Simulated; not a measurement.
Reactions of `[CH3][GeH]([F])[SeH]`.

Calculated with an electronic-structure code (gas phase, PBE0-D4/def2-TZVP geometries, no zero-point term in ΔE). CCSD(T)/CBS is the MP2 limit (def2-TZVPP, def2-QZVPP) plus CCSD(T) − MP2 in def2-TZVPP, frozen cores. This one scheme is used for every species. For Ga, Ge, Se outer-core shells are correlated without core-valence functions, which leaves a few kJ/mol of doubt a bond. Scalar relativity is left out up to krypton. Each species was taken in one conformer, which may not be the lowest.

(1) Order these by ΔE at CCSD(T)/CBS, lowest first. (An estimate is asked.)
A. `[CH3][GeH]([F])[SeH]` + CH₄ → `C[SeH]` + `[CH3][GeH2][F]`
B. `[CH3][GeH]([F])[SeH]` + `C[SiH]1CO1` → `C[Si]1([SeH])CO1` + `[CH3][GeH2][F]`
C. `[CH3][GeH]([F])[SeH]` + `CO[SiH](Cl)Cl` → `CO[Si](Cl)(Cl)[SeH]` + `[CH3][GeH2][F]`
D. `[CH3][GeH]([F])[SeH]` + GeH₄ → `[CH3][GeH]([F])[GeH3]` + H₂Se
E. `[CH3][GeH]([F])[SeH]` + `[Cl][GaH][Cl]` → `[Cl][Ga]([Cl])[SeH]` + `[CH3][GeH2][F]`
F. `[CH3][GeH]([F])[SeH]` + H₂ → H₂Se + `[CH3][GeH2][F]`

Largest T1 diagnostic: 0.013, for `C[SiH]1CO1`.

Answers

(1) E (-0.36 eV), B (-0.07 eV), C (+0.12 eV), D (+0.42 eV), F (+0.52 eV), A (+1.29 eV).

Wall times of runs on species here: PBE0-D4/def2-TZVP vibrational analysis (11 runs), 0.15 s to 3 min each. They ran on 2 to 4 threads of various AMD EPYC and Arm Neoverse processors (where recorded). Some shared hosts; development build.
